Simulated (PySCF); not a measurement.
Work out the structure from these simulated measurements.

Formula: C9H7N.

| Property | Result |
| --- | --- |
| 13C NMR | chemical shifts (computed TMS as zero) by class: 161.9 (1 C), 153.7 (1 C), 144.5 (1 C), 139.0 (1 C), 137.5 (1 C), 136.1 (1 C), 135.5 (1 C), 135.3 (1 C), 128.2 (1 C) ppm [GIAO CAM-B3LYP/pcSseg-1] |
| 1H NMR | chemical shifts (computed TMS as zero) by class: 9.29 (1 H), 8.80 (1 H), 8.01 (1 H), 7.92 (1 H), 7.78 (1 H), 7.68 (1 H), 7.57 (1 H) ppm [GIAO CAM-B3LYP/pcSseg-1] |
| Polarisability | 110.2 au [wB97X-D/def2-SVPD] |
| Triplet | lowest triplet excitation (Tamm–Dancoff): 3.17 eV [TDA wB97X-D/def2-SVPD] |
| Valence photoelectron | vertical ionisation energy: 8.52 eV [ΔSCF wB97X-D/def2-SVPD] |
| UV, first state | lowest singlet excitation: 4.56 eV (272 nm, f = 0.057) [TDDFT wB97X-D/def2-SVPD] |
| Rotational structure | rotational constants A, B, C: 3.205, 1.240, 0.894 GHz [PBE0-D3(BJ)/def2-SVP] |
| UV, strongest line | among the 10 lowest singlet transitions: S5 at 6.20 eV (200 nm, f = 1.047) [TDDFT wB97X-D/def2-SVPD] |
| NMR, other nuclei | isotropic shieldings of nuclei other than C and H, by class: -99 (1 N) ppm [GIAO CAM-B3LYP/pcSseg-1] |

Gas-phase values; electronic properties from PySCF, density fitting. Levels stand in brackets. Geometry: PBE0-D3(BJ)/def2-SVP; no solvent, vibrations or thermal averaging. NMR classes are plain means over equivalent atoms (diastereotopic ones count apart unless rotation or inversion swaps them), as if these changed places fast.

Problem. Give a SMILES that accounts for the data.

Solution. Numbering: `[cH:1]1[cH:2][cH:3][c:4]2[cH:5][n:6][cH:7][cH:8][c:9]2[cH:10]1`. Its formula, C9H7N, gives 7 degrees of unsaturation: 2 rings and 5 π bonds in the structure found (Kekulé form). 9 carbons fall into 9 classes; from least to most shielded: aromatic CH next to a ring nitrogen [C5] (161.9 ppm), aromatic CH next to a ring nitrogen [C7] (153.7 ppm), ring-fusion aromatic carbon [C9] (144.5 ppm), aromatic CH carbon [C1] (139.0 ppm), aromatic CH carbon [C3] (137.5 ppm), ring-fusion aromatic carbon [C4] (136.1 ppm), aromatic CH carbon [C10] (135.5 ppm), aromatic CH carbon [C2] (135.3 ppm), aromatic CH carbon [C8] (128.2 ppm). Hydrogen classes from least to most shielded: 1 H on an aromatic CH next to a ring nitrogen, C5 (9.29 ppm), 1 H on an aromatic CH next to a ring nitrogen, C7 (8.80 ppm), 1 H on an aromatic CH carbon, C3 (8.01 ppm), 1 H on an aromatic CH carbon, C10 (7.92 ppm), 1 H on an aromatic CH carbon, C1 (7.78 ppm), 1 H on an aromatic CH carbon, C2 (7.68 ppm), 1 H on an aromatic CH carbon, C8 (7.57 ppm). The other shieldings belong to: -99 ppm, pyridine-type nitrogen [N6]. The first electron is taken from the HOMO, whose largest Löwdin shares are 0.15 on an aromatic CH carbon, 0.14 on an aromatic CH carbon, 0.13 on an aromatic CH carbon and 0.13 on an aromatic CH next to a ring nitrogen. The optimised geometry has point group Cs and is an asymmetric top. Structure: `c1ncc2c(cccc2)c1`. Computed isomers that give other values at the same levels: `N#Cc1ccc2c(c1)CC2` (rotational constant A: 3.854 GHz; this holds for the one conformer computed); `C#CC#CCn1cccc1` (rotational constant A: 3.583 GHz; this holds for the one conformer computed); `C=Cc1ccccc1C#N` (rotational constant A: 1.647 GHz; this holds for the one conformer computed). The assignments are read from this structure; whether some other isomer fits the data as well wasn't checked.

Wall time of the runs with 17 atoms in the input: CAM-B3LYP/pcSseg-1 NMR shielding, 41 s; PBE0-D3(BJ)/def2-SVP geometry optimisation (4 runs), 43 to 89 s each; TDDFT wB97X-D/def2-SVPD, 5.2 min. They ran on one thread (processor not recorded). Each time covers all that its run computed.
